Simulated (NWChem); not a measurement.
# BH₂OF₃; SMILES of its parts FB(F)F.O

```xyz
7

B     -0.0011     0.2612     0.0285
F      1.0950     0.3019     0.8219
F     -1.1939     0.3157     0.6654
F      0.0845     0.8982    -1.1443
O      0.0172    -1.4313    -0.4224
H     -0.7691    -1.8238    -0.0159
H      0.7846    -1.8209     0.0211
```
Atoms are numbered in this order, from 1.

Geometry: optimised at PBE0/def2-SVP.

### Question
Give the principal values of the shielding tensors (ppm) of B1, F2, F3, F4, O5 from B3LYP/6-311G** (spherical d), GIAO (NWChem), with their diamagnetic and paramagnetic parts as GIAO splits them.

### Answer
```json
[
 {"atom": "B1", "σ11": "87.7", "σ22": "104.7", "σ33": "113.2", "isotropic": "101.9", "diamagnetic": "201.5", "paramagnetic": "-99.6"},
 {"atom": "F2", "σ11": "251.9", "σ22": "336.1", "σ33": "384.2", "isotropic": "324.0", "diamagnetic": "467.1", "paramagnetic": "-143.1"},
 {"atom": "F3", "σ11": "253.4", "σ22": "336.3", "σ33": "384.1", "isotropic": "324.6", "diamagnetic": "467.0", "paramagnetic": "-142.4"},
 {"atom": "F4", "σ11": "260.1", "σ22": "337.1", "σ33": "368.0", "isotropic": "321.8", "diamagnetic": "466.4", "paramagnetic": "-144.7"},
 {"atom": "O5", "σ11": "208.5", "σ22": "266.6", "σ33": "312.8", "isotropic": "262.7", "diamagnetic": "383.3", "paramagnetic": "-120.6"}
]
```
